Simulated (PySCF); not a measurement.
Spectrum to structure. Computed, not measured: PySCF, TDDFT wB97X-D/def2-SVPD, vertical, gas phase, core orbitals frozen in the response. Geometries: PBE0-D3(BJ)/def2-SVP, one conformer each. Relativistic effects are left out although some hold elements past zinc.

```csv
state,E (eV),f
S1,7.56,0.064
S2,7.59,0.0067
S3,7.75,0.0097
S4,7.79,0.021
S5,7.85,0.027
S6,8.00,0.0072
S7,8.04,0.052
S8,8.14,0.034
S9,8.19,0.093
S10,8.30,0.029
```

Triplets computed (Tamm–Dancoff): 7.08, 7.21, 7.24, 7.38 eV.

Question: Which structure fits?
A. `CC#C[BH2-][AsH3+]`
B. `FC[BH2-][AsH3+]`
C. `CB(C)[BH2-][AsH3+]`
D. `FCC[AsH2]`

Answer: B. Its S1, at 7.56 eV, is the highest among the candidates; the nearest of the others has S1 at 6.60 eV. S1 is HOMO-1→LUMO (80%). Löwdin shares by element: HOMO carbon 29%, fluorine 26%, boron 25%, hydrogen 5% or more (atoms not listed hold the other 15%); LUMO hydrogen 44% or more, arsenic 33% (atoms not listed hold the other 23%). At the same level the other candidates give, for their lowest levels:
- `FCC[AsH2]`: 6.60 eV (f 0.074); 7.06 eV (f 0.125); 7.10 eV (f 0.141); 8.22 eV (f 0.002); 8.57 eV (f 0.072); T1 5.65 eV; HOMO -9.19, LUMO 1.91 eV
- `CB(C)[BH2-][AsH3+]`: 5.27 eV (f 0.002); 6.41 eV (f 0.005); 6.48 eV (f 0.001); 6.66 eV (f 0.000); 6.84 eV (f 0.036); T1 4.64 eV; HOMO -8.73, LUMO 1.49 eV
- `CC#C[BH2-][AsH3+]`: 5.56 eV (f 0.000); 6.03 eV (f 0.121); 6.45 eV (f 0.003); 6.51 eV (f 0.001); 6.51 eV (f 0.018); T1 4.92 eV; HOMO -8.50, LUMO 1.41 eV

The values belong to the conformer `[F:1][CH2:2][BH2-:3][AsH3+:4]`: F1–C2–B3–As4 44°.

Without π bonds the low states may be Rydberg-like; a valence basis with one diffuse set may place them up to an eV too high.

Run times: 4 timed runs behind this (TDDFT wB97X-D/def2-SVPD; inputs of 10 to 16 atoms) needed 24 to 93 s of wall time each, on one thread of Arm Neoverse V2 (where recorded). Some hosts were shared, so the times are rough.
